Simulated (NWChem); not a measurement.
# C3H3FO; SMILES O1CC=C1F

```xyz
8

F     -0.0614    -1.7629     0.0000
C      0.0890    -0.4573     0.0000
C      1.0794     0.4391     0.0000
C     -0.0353     1.4650     0.0000
O     -1.0176     0.3391     0.0000
H      2.1555     0.4484     0.0000
H     -0.1775     2.0626    -0.9037
H     -0.1775     2.0626     0.9037
```
Atoms are numbered in this order, from 1.

Level: B3LYP/6-31G* (spherical d) (NWChem), optimised geometry, unscaled harmonic frequencies. 

**Question.** List the harmonic frequencies with IR intensities, and the thermochemistry.

**Answer.** 
```
frequency (cm⁻¹)  IR intensity (km/mol)
----------------  ---------------------
280                                11.4
455                                 0.2
619                                55.6
663                                 6.9
709                                 2.9
871                                37.9
946                                20.1
1027                                2.0
1088                               65.2
1112                                0.7
1194                               43.7
1224                                4.5
1397                              189.8
1529                                4.0
1759                              215.6
3098                               32.3
3160                               21.8
3337                                2.5
```

```yaml
zero_point_energy: 35.0 kcal/mol
thermal correction to the enthalpy at 298.15 K (with zero-point energy): 38.2 kcal/mol
heat capacity Cv: 14.2 cal/(mol K)
entropy at 298.15 K and 1 atm (symmetry number 1): 67.4 cal/(mol K)
dipole_moment: 1.97 D
```

Rigid rotor and harmonic oscillator.
